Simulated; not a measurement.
Rb3+, configuration [Ar] 3d10 4s2 4p4. Calculated with a radial shooting solver on a logarithmic mesh with Libxc functionals: scalar-relativistic Kohn-Sham, BLYP, spin-polarised, spherical densities, finite nucleus; open shells are filled with parallel spins first (spin-orbit coupling, left out, can overturn this in heavy ions); Fermi nuclear charge, rms radius 4.2036 fm.

Unscreened Slater integrals over Kohn-Sham orbitals (eV). They are taken over the spin-up orbitals. Empty in this configuration: 4d.

| integral | value |
|---|---|
| F0(4p,4p) | 15.616 |
| F2(4p,4p) | 8.2744 |
| F0(4p,4s) | 16.513 |
| G1(4p,4s) | 11.169 |
| F0(4p,3d) | 20.180 |
| F2(4p,3d) | 4.5059 |
| G1(4p,3d) | 1.5076 |
| G3(4p,3d) | 1.4182 |
| F0(4p,4d) | 12.848 |
| F2(4p,4d) | 6.2067 |
| G1(4p,4d) | 7.5137 |
| G3(4p,4d) | 4.5902 |
| F0(4s,4s) | 17.617 |
| F0(4s,3d) | 22.379 |
| G2(4s,3d) | 1.9368 |
| F0(4s,4d) | 13.299 |
| G2(4s,4d) | 5.1137 |
| F0(3d,3d) | 47.476 |
| F2(3d,3d) | 22.941 |
| F4(3d,3d) | 14.477 |
| F0(3d,4d) | 15.073 |
| F2(3d,4d) | 2.4297 |
| F4(3d,4d) | 1.0163 |
| G0(3d,4d) | 0.84101 |
| G2(3d,4d) | 0.89463 |
| G4(3d,4d) | 0.65961 |
| F0(4d,4d) | 11.232 |
| F2(4d,4d) | 5.7817 |
| F4(4d,4d) | 3.8054 |

Derived for the open shells (J is the average intra-shell exchange parameter used in DFT+U). 4p: J = F2/5 = 1.655 eV.

Run time: the calculation behind this needed 0.28 s of wall time on one thread (processor not recorded).
